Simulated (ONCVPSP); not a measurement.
Hardness and transferability of assorted potentials

Generated with ld1.x 7.5 (TM, RRKJ, ultrasoft, PAW), atompaw 4.2 or ONCVPSP 4.0.1. The cutoff is in Ry: for ld1.x and atompaw files where the sum of valence levels is converged to 10 mRy in a Bessel basis, for ONCV files where the hardest occupied wave has 1 mHa per electron of residual kinetic energy. The error is the largest all-electron minus pseudo excitation energy over each file’s own four to seven test configurations (ionisations up to +4, promotions, holes and added fractions of an electron), all of which were solved. The labels leave out finer settings (local radius, basis sizes, second energies), which also bear on the numbers. Spin-polarised tests are not counted. The rows are a selection from randomly drawn settings: files with unsolved tests, undetermined cutoffs or missed reference levels are left out.

A true bound ghost makes a file unfit for plane-wave use even where its test errors are small: the radial tests pick states by their node count and pass the ghost by.

```tsv
element	potential	cutoff (Ry)	largest error (meV)	bound ghosts
C	ONCV, PBEsol, scalar-relativistic, rc 0.85/0.75/0.80 (spd), local smoothed, core correction no, reference 2s2, qcut 8/9.1/13.8, projectors 1/2/1	43	+155	none
Cl	ONCV, PBE, scalar-relativistic, rc 1.40/1.10/1.10 (spd), local d, core correction yes, reference 3s2 3p5, qcut 4.1/8.2/7.3, projectors 1/2/0	172	+202	none
Ar	ONCV, BLYP, fully relativistic, rc 0.65/0.60/0.65 (spd), local smoothed, core correction no, reference 2s2 2p6 3s2 3p6, qcut 17.1/20.5/16.4, projectors 2/2/1	581	+42	none
Ti	ONCV, PBE, fully relativistic, rc 1.00/1.40/2.00 (spd), local smoothed, core correction yes, reference 3s2 3p6 3d2, qcut 8.1/10.3/6.9, projectors 2/2/2	64	+173	none
Mn	ONCV, PBEsol, scalar-relativistic, rc 1.25/1.35/1.90 (spd), local smoothed, core correction yes, reference 3s2 3p6 3d5 4s1.5 4p0.5, qcut 8.6/9.2/8.8, projectors 3/2/1	58	+5.1	none
Ga	ONCV, BLYP, non-relativistic, rc 0.95/0.70/0.80 (spd), local smoothed, core correction yes, reference 3s2 3p6 3d10 4s1, qcut 12/10.1/18.2, projectors 3/3/2	542	+0.5	p
Cd	ONCV, PBEsol, fully relativistic, rc 2.55/2.35/1.40 (spd), local smoothed, core correction yes, reference 4d10 5s2, qcut 2.5/3.5/12.1, projectors 2/3/2	80	-107	s
Th	ONCV, PBE, scalar-relativistic, rc 2.90/2.00/3.55/3.35 (spdf), local smoothed, core correction no, reference 6s2 6p6 6d2.5 7s1.5, qcut 4.3/4.1/5.2/3.1, projectors 2/2/2/2	71	-13	s
```

**Question.** Fill in the row for Zn: ONCV, PBE, scalar-relativistic, rc 1.35/1.35/1.45 (spd), local smoothed, core correction yes, reference 3s2 3p6 3d10 4s1 4p1, qcut 9.5/11.2/11.7, projectors 2/2/2.

**Answer.** cutoff 102 Ry, largest error -740 meV, bound ghosts: none.

Time and hardware: 9 timed runs behind this took 3 to 9.4 s of wall time each (median 6.9 s), on one thread (processor not recorded).
